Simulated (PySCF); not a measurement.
A species of formula C5H8N2Si has this rotational fingerprint, computed with PBE0/def2-SVPD in PySCF (dipole) on a GFN2-xTB geometry, gas phase:

* Rotational constants: A = 2388, B = 1683, C = 998.8 MHz
* Dipole components: |μa| = 2.86 D, |μb| = 1.51 D, |μc| = 0.00 D
* Inertial defect: -5.93 u·Å²
* κ: -0.02

Question: Which candidate fits, each taken in the one conformer that was computed?
A. `[SiH3]c1c(cnnc1)C`
B. `[N:1]#[C:2][CH2:3][CH2:4][C@H:5]([SiH3:6])[C:7]#[N:8]` with C2–C3–C4–C5 64°, C3–C4–C5–Si6 -175°
C. `[CH2:1]=[CH:2][c:3]1[n:4][cH:5][cH:6][n:7]1[SiH3:8]` with C1–C2–C3–N4 0°
D. `[CH2:1]=[N:2][SiH2:3][n:4]1[cH:5][cH:6][cH:7][cH:8]1` with C1–N2–Si3–N4 128°, N2–Si3–N4–C5 47°

Answer: C. It is C=Cc1nccn1[SiH3], an asymmetric top, point group Cs. The candidates at the same level (rigid rotor, commonest isotopes):

| SMILES | A (MHz) | B (MHz) | C (MHz) | μa (D) | μb (D) | μc (D) | Δ (u·Å²) | point group | rotor |
| --- | --- | --- | --- | --- | --- | --- | --- | --- | --- |
| Cc1cnncc1[SiH3] | 2881 | 1479 | 994.5 | 3.85 | 2.35 | 0.00 | -8.93 | Cs | asymmetric top |
| C=Cc1nccn1[SiH3] | 2388 | 1683 | 998.8 | 2.86 | 1.51 | 0.00 | -5.93 | Cs | asymmetric top |
| N#CCC[C@H]([SiH3])C#N | 2380 | 1044 | 863.6 | 1.46 | 2.55 | 3.14 | -111.38 | C1 | asymmetric top |
| C=N[SiH2]n1cccc1 | 4482 | 1040 | 936.4 | 2.61 | 0.68 | 0.75 | -58.97 | C1 | near-prolate asymmetric top |

`Cc1cnncc1[SiH3]` has A 21 % too high; `N#CCC[C@H]([SiH3])C#N` has B 38 % too low; `C=N[SiH2]n1cccc1` has A 88 % too high. In the right answer the mirror of this Cs structure is the ab plane, so μc vanishes by symmetry. No structure here is proved a minimum.

Time and hardware: 4 timed runs behind this (TDDFT PBE0/def2-SVPD; inputs of 16 atoms) took 27 s to 2 min of wall time each, on one thread of various Arm Neoverse and Intel Xeon processors (where recorded). Some hosts were shared with other jobs.
